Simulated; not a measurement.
Species: Ne. Configuration: [He] 2s2 2p5 3s1 (not the ground configuration).

All-electron calculation, scalar-relativistic Kohn-Sham, r2SCAN, spin-polarised, spherical densities, finite nucleus; open shells are filled with parallel spins first; meta-GGA in the generalised Kohn-Sham scheme; Fermi nuclear charge, rms radius 3.0055 fm. Program: a radial shooting solver on a logarithmic mesh with Libxc functionals.

Energy parts (eV):
total: -3494.987
kinetic: 3495.021
electron-nucleus: -8335.803
Hartree: 1673.077
exchange-correlation: -327.283

Orbitals (lengths in bohr, moments of r in powers of bohr; r(90%) holds 90 % of the orbital's charge):
orbital  occ.  eigenvalue (eV)  r(90%)
1s up       1        -853.7681   0.282
1s down     1        -852.5368   0.282
2s up       1         -51.5783    1.37
2s down     1         -49.0063    1.39
2p up       3         -26.9169    1.50
2p down     2         -24.1482    1.55
3s up       1          -2.9857    6.47
3p up       0          -0.8970    8.89

The highest occupied level is 3s up at -2.986 eV. The electron density at the nucleus is 650.1 e/bohr^3 (large components only). Summed over all electrons, <r^2> = 27.72 bohr^2, which gives a Langevin (diamagnetic) susceptibility term of -22 x 10^-6 cm^3/mol. The density falls to 0.001 e/bohr^3 at r = 4.31 bohr. Spin moment in Bohr magnetons: 2. The spin density at the nucleus is 0.7297 e/bohr^3 (1s -0.5487, 2s 0.6443, 3s 0.6341).

The run behind this took 0.21 s (wall time) on one thread (processor not recorded).
